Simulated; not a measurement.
Results of a calculation; reference values are marked as such.
The hassium ion Hs3+, 105 electrons, occupied as [Rn] 5f14 6d4 7s1.

Code: a radial shooting solver on a logarithmic mesh with Libxc functionals. Model: scalar-relativistic Kohn-Sham, PBE, spin-polarised, spherical densities, finite nucleus; open shells are filled with parallel spins first (spin-orbit coupling, left out, can overturn this in heavy ions); Fermi nuclear charge, rms radius 5.97 fm (estimated from 0.836 A^(1/3) + 0.57 fm).

Energy parts (Ry):
| part | energy |
|---|---|
| total | -85046.3652 |
| kinetic | 109226.3790 |
| electron-nucleus | -223426.8799 |
| Hartree | 30425.0824 |
| exchange-correlation | -1270.9467 |

Orbitals (lengths in bohr, moments of r in powers of bohr; <r^-3> diverges for s and p1/2; r(max) is where P^2 peaks; r(90%) holds 90 % of the orbital's charge):
orbital  occ.  eigenvalue (Ry)    r(max)  <r^-3>  r(90%)
1s up       1        -12800.29  0.005804       -  0.0199
1s down     1        -12800.29  0.005804       -  0.0199
2s up       1        -2561.353   0.03683       -  0.0696
2s down     1        -2561.343   0.03683       -  0.0696
2p up       3        -1974.177   0.03347   97440  0.0717
2p down     3        -1974.168   0.03347   97440  0.0717
3s up       1        -680.7209    0.1060       -   0.169
3s down     1        -680.7171    0.1060       -   0.169
3p up       3        -523.1319    0.1133   25240   0.185
3p down     3        -523.1281    0.1133   25240   0.185
3d up       5        -419.7561   0.09360    2337   0.175
3d down     5        -419.7491   0.09360    2337   0.175
4s up       1        -191.6338    0.2348       -   0.350
4s down     1        -191.6253    0.2348       -   0.350
4p up       3        -140.5505    0.2598    7201   0.392
4p down     3        -140.5427    0.2598    7201   0.392
4d up       5        -101.1691    0.2623   625.6   0.413
4d down     5        -101.1598    0.2623   625.6   0.413
4f up       7        -63.48396    0.2220   146.4   0.408
4f down     7        -63.47513    0.2220   146.4   0.408
5s up       1        -49.23383    0.4707       -   0.685
5s down     1        -49.21381    0.4707       -   0.686
5p up       3        -32.44349    0.5347    1990   0.793
5p down     3        -32.42599    0.5347    1989   0.793
5d up       5        -18.39046    0.5903   149.9   0.920
5d down     5        -18.37254    0.5903   150.0   0.919
6s up       1        -10.05966    0.9536       -    1.45
6s down     1         -9.96994    0.9509       -    1.44
6p up       3         -5.83743     1.161   355.6    1.84
6p down     3         -5.66269     1.152   368.8    1.81
5f up       7         -5.51264    0.6696   23.33    1.23
5f down     7         -5.46945    0.6691   23.58    1.21
6d up       4         -2.59973     1.539   15.74    2.65
7s up       1         -2.54456     2.155       -    3.32
6d down     0         -2.34531     1.517   16.30    2.66
7s down     0         -2.29516     2.171       -    3.36
7p up       0         -1.66846     2.792   58.99    4.33
6f up       0         -0.83774     3.274  0.5535    5.67

The highest occupied level is 7s up at -34.621 eV. For comparison, the ionisation energy in NIST's Atomic Spectra Database is 37.7 eV (semi-empirical). In exact Kohn-Sham theory the highest level is minus the ionisation energy, but local and semilocal functionals leave it too shallow, through self-interaction and a potential that decays too fast; potentials with the right tail come closer. The spin density at the nucleus is 1381 e/bohr^3 (1s 4, 2s -8, 3s 4, 4s 6, 5s 2, 6s -160, 7s 1533).

The calculation behind this took 0.4 s on one thread (processor not recorded).
